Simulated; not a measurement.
Input for the program: U-CCSD(T)/cc-pVDZ on BFH4O (SMILES BF.O), a point of a bond scan (R = 3.097 Å).

Input:
```yaml
crystal:
  periodic: [false, false, false]
  atoms:
    - {symbol: B, position_ang: [-0.69712148, 0.24214872, 0.15347662]}
    - {symbol: H, position_ang: [-0.93346097, 0.39114783, 1.32104340]}
    - {symbol: H, position_ang: [-1.54976694, -0.17853158, -0.57952617]}
    - {symbol: F, position_ang: [0.15679436, 1.16836710, -0.40105240]}
    - {symbol: O, position_ang: [0.34632678, -1.19622151, 0.24625223]}
    - {symbol: H, position_ang: [2.83531456, -0.47644801, 1.94272993]}
    - {symbol: H, position_ang: [0.66293638, -1.39759941, -0.64584812]}
basis:
  gaussian:
    orbitals: cc-pVDZ
correlation: {method: ccsd_t, electrons: outside_noble_gas}
scf: {omitted_lower_state_checks: [cluster_reference]}
magnetization: {spin_polarized: true, initial_magnetization: 0}
```

It printed:

```
WARN dft: RAYON_NUM_THREADS=1 ignored (pool sized by the plan → 1); use --threads N
Functional definition: HF
these checks for a lower state are left out or cut short: cluster_reference
integrals: 0.05 GiB planned
559 factors; integrals over basis functions are off by at most 1.2e-3 eV
mean field: 0.14 GiB planned
mean field evaluation 1: about -5464.6474 eV, gradient 3.0e1 eV
mean field evaluation 2: about -5464.7449 eV, gradient 3.0e1 eV
mean field evaluation 4: about -5467.6291 eV, gradient 1.5e1 eV
mean field evaluation 8: about -5469.9367 eV, gradient 1.9e0 eV
mean field evaluation 16: about -5469.9747 eV, gradient 1.3e-2 eV
mean field evaluation 32: about -5475.4637 eV, gradient 1.4e-1 eV
mean field evaluation 64: about -5475.4530 eV, gradient 1.2e0 eV
mean field evaluation 96: about -5475.3253 eV, gradient 4.2e0 eV
mean field evaluation 128: about -5469.9746 eV, gradient 2.2e-2 eV
mean field -5475.46399742 eV, -201.2195905025 hartree, gradient 1.8e-6 eV, S^2 1.004609; 12 other end points of the search recorded, 0 dependent functions left out
3 core orbitals not correlated
reference -5475.46399742 eV, -201.2195905025 hartree; 10, 10 occupied and 49, 49 virtual orbitals, 559 factors
second order -11.84240294 eV of doubles, -0.00000000 eV of singles
coupled cluster: 0.23 GiB planned
cycle   1  -12.33448450 eV  change   -4.9e-1 eV  update   7.8e-2
cycle   2  -12.63267481 eV  change   -3.0e-1 eV  update   2.5e-2
cycle   3  -12.72013130 eV  change   -8.7e-2 eV  update   1.8e-2
cycle   4  -12.72756106 eV  change   -7.4e-3 eV  update   1.0e-2
cycle   5  -12.73043282 eV  change   -2.9e-3 eV  update   7.7e-3
cycle   6  -12.73779817 eV  change   -7.4e-3 eV  update   4.7e-3
cycle   7  -12.74054023 eV  change   -2.7e-3 eV  update   2.9e-3
cycle   8  -12.74043382 eV  change    1.1e-4 eV  update   1.8e-3
cycle   9  -12.74123917 eV  change   -8.1e-4 eV  update   1.3e-3
cycle  10  -12.74094996 eV  change    2.9e-4 eV  update   1.0e-3
cycle  11  -12.74130091 eV  change   -3.5e-4 eV  update   9.1e-4
cycle  12  -12.74193414 eV  change   -6.3e-4 eV  update   7.8e-4
cycle  13  -12.74225696 eV  change   -3.2e-4 eV  update   6.3e-4
cycle  14  -12.74221985 eV  change    3.7e-5 eV  update   4.2e-4
cycle  15  -12.74194446 eV  change    2.8e-4 eV  update   2.6e-4
cycle  16  -12.74186309 eV  change    8.1e-5 eV  update   1.4e-4
cycle  17  -12.74191874 eV  change   -5.6e-5 eV  update   9.5e-5
cycle  18  -12.74198423 eV  change   -6.5e-5 eV  update   5.0e-5
cycle  19  -12.74202405 eV  change   -4.0e-5 eV  update   2.9e-5
cycle  20  -12.74203026 eV  change   -6.2e-6 eV  update   1.6e-5
coupled cluster: 0.23 GiB planned
perturbative correction -0.22941827 eV, -0.0084309659 hartree
Total energy: -5488.43544595 eV, -201.6962824435 hartree
Checks for a lower state left out: cluster_reference
```

The calculation finished and met its thresholds. Its determinant has ⟨S²⟩ = 1.00, a mixture of spin states.

Cost: roughly 17 core-seconds.
